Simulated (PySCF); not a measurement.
Isomers of CH8F2Si3, mass 141.990 u with the commonest isotopes. Theory: PBE0/def2-SVPD in PySCF (dipole) on a GFN2-xTB geometry, gas phase. One conformer each, none proved a minimum here; rigid rotors.

Question: Order these by rotational constant A, largest first.
A. `[CH3:1][Si@:2]([F:3])([SiH3:4])[SiH2:5][F:6]` with C1–Si2–Si5–F6 86°
B. `[F:1][SiH2:2][CH2:3][SiH2:4][SiH2:5][F:6]` with F1–Si2–C3–Si4 -53°, Si2–C3–Si4–Si5 68°, C3–Si4–Si5–F6 57°
C. `[F:1][SiH2:2][CH:3]([SiH3:4])[SiH2:5][F:6]` with F1–Si2–C3–Si4 -60°, Si2–C3–Si5–F6 57°
D. `[F:1][CH:2]([F:3])[SiH:4]([SiH3:5])[SiH3:6]` with F1–C2–Si4–Si5 60°

Answer: B (2539 MHz), A (1981 MHz), C (1852 MHz), D (1729 MHz).

Question: Order these by radius of gyration √(Σ m r²/M), smallest first.
A. `[F:1][SiH2:2][CH:3]([SiH3:4])[SiH2:5][F:6]` with F1–Si2–C3–Si4 -60°, Si2–C3–Si5–F6 57°
B. `[F:1][SiH2:2][CH2:3][SiH2:4][SiH2:5][F:6]` with F1–Si2–C3–Si4 -53°, Si2–C3–Si4–Si5 68°, C3–Si4–Si5–F6 57°
C. `[CH3:1][Si@:2]([F:3])([SiH3:4])[SiH2:5][F:6]` with C1–Si2–Si5–F6 86°
D. `[F:1][CH:2]([F:3])[SiH:4]([SiH3:5])[SiH3:6]` with F1–C2–Si4–Si5 60°

Answer: A (2.027 Å), C (2.063 Å), D (2.087 Å), B (2.128 Å).

Question: Order these by dipole moment, largest first.
A. `[F:1][SiH2:2][CH2:3][SiH2:4][SiH2:5][F:6]` with F1–Si2–C3–Si4 -53°, Si2–C3–Si4–Si5 68°, C3–Si4–Si5–F6 57°
B. `[F:1][SiH2:2][CH:3]([SiH3:4])[SiH2:5][F:6]` with F1–Si2–C3–Si4 -60°, Si2–C3–Si5–F6 57°
C. `[F:1][CH:2]([F:3])[SiH:4]([SiH3:5])[SiH3:6]` with F1–C2–Si4–Si5 60°
D. `[CH3:1][Si@:2]([F:3])([SiH3:4])[SiH2:5][F:6]` with C1–Si2–Si5–F6 86°

Answer: A (2.67 D), B (2.13 D), C (1.92 D), D (1.18 D).

```json
{"SMILES": "F[SiH2]C[SiH2][SiH2]F", "point group": "C1", "Ia (u·Å²)": "199.07", "Ib (u·Å²)": "493.86", "Ic (u·Å²)": "593.41", "κ": "-0.80", "μa (D)": "1.54", "μb (D)": "2.15", "μc (D)": "0.33"}
{"SMILES": "F[SiH2]C([SiH3])[SiH2]F", "point group": "C1", "Ia (u·Å²)": "272.86", "Ib (u·Å²)": "357.42", "Ic (u·Å²)": "536.00", "κ": "0.04", "μa (D)": "0.73", "μb (D)": "1.54", "μc (D)": "1.27"}
{"SMILES": "FC(F)[SiH]([SiH3])[SiH3]", "point group": "C1", "Ia (u·Å²)": "292.23", "Ib (u·Å²)": "379.77", "Ic (u·Å²)": "565.29", "κ": "0.05", "μa (D)": "1.54", "μb (D)": "0.53", "μc (D)": "1.00"}
{"SMILES": "C[Si@](F)([SiH3])[SiH2]F", "point group": "C1", "Ia (u·Å²)": "255.10", "Ib (u·Å²)": "432.06", "Ic (u·Å²)": "521.19", "κ": "-0.60", "μa (D)": "0.50", "μb (D)": "0.59", "μc (D)": "0.90"}
```

Cost: 4 timed runs behind this (TDDFT PBE0/def2-SVPD; inputs of 14 atoms) needed 21 to 34 s of wall time each, on one thread of various Arm Neoverse and Intel Xeon processors. The hosts were shared with other jobs, which can slow a run.
